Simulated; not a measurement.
Task: Ionisation ladder of francium, from Fr LXVII to Fr LXXXVII. Each ion is in the ground configuration listed by NIST, and IE = E(next ion) - E(this ion), with E = 0 for the bare nucleus. Method: scalar-relativistic Kohn-Sham, PBEsol, spin-polarised, spherical densities, finite nucleus; open shells are filled with parallel spins first (spin-orbit coupling, left out, can overturn this in heavy ions); Fermi nuclear charge, rms radius 5.6951 fm; computed with a radial shooting solver on a logarithmic mesh with Libxc functionals.

| species | configuration | IE, Delta-SCF (eV) | <r> HOMO (bohr) |
|---|---|---|---|
| Fr LXVII | [Ar] 3d3 | 7597.5 | 0.137 |
| Fr LXVIII | [Ar] 3d2 | ? | 0.136 |
| Fr LXIX | [Ar] 3d1 | 7931.6 | 0.136 |
| Fr LXX | [Ar] | 8712.6 | 0.152 |
| Fr LXXI | [Ne] 3s2 3p5 | 8860.1 | 0.151 |
| Fr LXXII | [Ne] 3s2 3p4 | 9005.0 | 0.150 |
| Fr LXXIII | [Ne] 3s2 3p3 | 9196.1 | 0.150 |
| Fr LXXIV | [Ne] 3s2 3p2 | 9346.6 | 0.149 |
| Fr LXXV | [Ne] 3s2 3p1 | 9494.3 | 0.148 |
| Fr LXXVI | [Ne] 3s2 | 10451.8 | 0.148 |
| Fr LXXVII | [Ne] 3s1 | 10616.7 | 0.148 |
| Fr LXXVIII | [Ne] | 23150 | 0.0561 |
| Fr LXXIX | [He] 2s2 2p5 | 23551 | 0.0559 |
| Fr LXXX | [He] 2s2 2p4 | 23943 | 0.0556 |
| Fr LXXXI | [He] 2s2 2p3 | 24475 | 0.0552 |
| Fr LXXXII | [He] 2s2 2p2 | 24886 | 0.0549 |
| Fr LXXXIII | [He] 2s2 2p1 | 25289 | 0.0547 |
| Fr LXXXIV | [He] 2s2 | 28334 | 0.0600 |
| Fr LXXXV | [He] 2s1 | ? | 0.0598 |
| Fr LXXXVI | [He] | ? | 0.0147 |
| Fr LXXXVII | 1s1 | ? | 0.0147 |

Estimate the withheld Delta-SCF values.

Result: Fr LXVIII: 7764.4 eV (NIST 7850); Fr LXXXV: 28751 eV (NIST 28683.4); Fr LXXXVI: 114263 eV (NIST 113821.9); Fr LXXXVII: 116034 eV (NIST 115858).

Cost: 21 timed runs behind this took 0.04 to 0.13 s of wall time each (median 0.09 s), on one thread (processor not recorded).
